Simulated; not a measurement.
Cf III, 96 electrons, occupied as [Rn] 5f10.

Calculated with a radial shooting solver on a logarithmic mesh with Libxc functionals: Dirac Kohn-Sham, XLYP, spin-unpolarised, spherical densities, point nucleus; open shells fill j = l - 1/2 first.

Energy parts (eV):
total: -901010.41
kinetic: 1151096.87
electron-nucleus: -2368837.57
Hartree: 331492.58
exchange-correlation: -14762.29

Orbitals (lengths in bohr, moments of r in powers of bohr):
[
 {"orbital": "1s1/2", "occ.": "2", "eigenvalue (eV)": "-135485.6", "<r^4>": "1.380e-07", "<r^2>": "0.0002170", "small-component weight": "1.49e-01"},
 {"orbital": "2s1/2", "occ.": "2", "eigenvalue (eV)": "-25938.65", "<r^4>": "0.00001811", "<r^2>": "0.003164", "small-component weight": "3.55e-02"},
 {"orbital": "2p1/2", "occ.": "2", "eigenvalue (eV)": "-25048.90", "<r^4>": "0.00001017", "<r^2>": "0.002150", "small-component weight": "3.56e-02"},
 {"orbital": "2p3/2", "occ.": "4", "eigenvalue (eV)": "-19773.82", "<r^4>": "0.00002157", "<r^2>": "0.003309", "small-component weight": "2.92e-02"},
 {"orbital": "3s1/2", "occ.": "2", "eigenvalue (eV)": "-6685.968", "<r^4>": "0.0006437", "<r^2>": "0.02055", "small-component weight": "1.23e-02"},
 {"orbital": "3p1/2", "occ.": "2", "eigenvalue (eV)": "-6284.009", "<r^4>": "0.0005403", "<r^2>": "0.01835", "small-component weight": "1.22e-02"},
 {"orbital": "3p3/2", "occ.": "4", "eigenvalue (eV)": "-5048.238", "<r^4>": "0.0009324", "<r^2>": "0.02440", "small-component weight": "1.03e-02"},
 {"orbital": "3d3/2", "occ.": "4", "eigenvalue (eV)": "-4433.049", "<r^4>": "0.0005801", "<r^2>": "0.01815", "small-component weight": "1.02e-02"},
 {"orbital": "3d5/2", "occ.": "6", "eigenvalue (eV)": "-4192.401", "<r^4>": "0.0006749", "<r^2>": "0.01974", "small-component weight": "9.79e-03"},
 {"orbital": "4s1/2", "occ.": "2", "eigenvalue (eV)": "-1773.704", "<r^4>": "0.01266", "<r^2>": "0.09405", "small-component weight": "4.56e-03"},
 {"orbital": "4p1/2", "occ.": "2", "eigenvalue (eV)": "-1589.770", "<r^4>": "0.01271", "<r^2>": "0.09314", "small-component weight": "4.46e-03"},
 {"orbital": "4p3/2", "occ.": "4", "eigenvalue (eV)": "-1257.420", "<r^4>": "0.02066", "<r^2>": "0.1193", "small-component weight": "3.73e-03"},
 {"orbital": "4d3/2", "occ.": "4", "eigenvalue (eV)": "-971.4409", "<r^4>": "0.02087", "<r^2>": "0.1167", "small-component weight": "3.52e-03"},
 {"orbital": "4d5/2", "occ.": "6", "eigenvalue (eV)": "-911.9101", "<r^4>": "0.02375", "<r^2>": "0.1247", "small-component weight": "3.35e-03"},
 {"orbital": "4f5/2", "occ.": "6", "eigenvalue (eV)": "-535.1126", "<r^4>": "0.02276", "<r^2>": "0.1142", "small-component weight": "3.01e-03"},
 {"orbital": "4f7/2", "occ.": "8", "eigenvalue (eV)": "-518.7995", "<r^4>": "0.02420", "<r^2>": "0.1180", "small-component weight": "2.94e-03"},
 {"orbital": "5s1/2", "occ.": "2", "eigenvalue (eV)": "-414.1483", "<r^4>": "0.2111", "<r^2>": "0.3886", "small-component weight": "1.56e-03"},
 {"orbital": "5p1/2", "occ.": "2", "eigenvalue (eV)": "-339.5385", "<r^4>": "0.2467", "<r^2>": "0.4165", "small-component weight": "1.45e-03"},
 {"orbital": "5p3/2", "occ.": "4", "eigenvalue (eV)": "-255.0477", "<r^4>": "0.4068", "<r^2>": "0.5342", "small-component weight": "1.19e-03"},
 {"orbital": "5d3/2", "occ.": "4", "eigenvalue (eV)": "-147.0670", "<r^4>": "0.6430", "<r^2>": "0.6535", "small-component weight": "9.73e-04"},
 {"orbital": "5d5/2", "occ.": "6", "eigenvalue (eV)": "-134.5476", "<r^4>": "0.7459", "<r^2>": "0.7028", "small-component weight": "9.13e-04"},
 {"orbital": "5f5/2", "occ.": "6", "eigenvalue (eV)": "-18.7432", "<r^4>": "6.660", "<r^2>": "1.702", "small-component weight": "4.59e-04"},
 {"orbital": "5f7/2", "occ.": "4", "eigenvalue (eV)": "-17.1267", "<r^4>": "8.134", "<r^2>": "1.851", "small-component weight": "4.33e-04"},
 {"orbital": "6s1/2", "occ.": "2", "eigenvalue (eV)": "-70.0625", "<r^4>": "5.246", "<r^2>": "1.904", "small-component weight": "3.74e-04"},
 {"orbital": "6p1/2", "occ.": "2", "eigenvalue (eV)": "-48.2375", "<r^4>": "8.636", "<r^2>": "2.397", "small-component weight": "2.96e-04"},
 {"orbital": "6p3/2", "occ.": "4", "eigenvalue (eV)": "-35.2616", "<r^4>": "17.39", "<r^2>": "3.377", "small-component weight": "2.08e-04"},
 {"orbital": "6d3/2", "occ.": "0", "eigenvalue (eV)": "-13.7057", "<r^4>": "113.0", "<r^2>": "8.198", "small-component weight": "7.99e-05"},
 {"orbital": "6d5/2", "occ.": "0", "eigenvalue (eV)": "-12.9914", "<r^4>": "135.8", "<r^2>": "9.031", "small-component weight": "7.10e-05"},
 {"orbital": "7s1/2", "occ.": "0", "eigenvalue (eV)": "-15.7478", "<r^4>": "214.8", "<r^2>": "12.27", "small-component weight": "5.54e-05"}
]

The highest occupied level is 5f7/2 at -17.127 eV. The density falls to 0.001 e/bohr^3 at r = 3.62 bohr.

The calculation behind this took 0.25 s on one thread (processor not recorded).
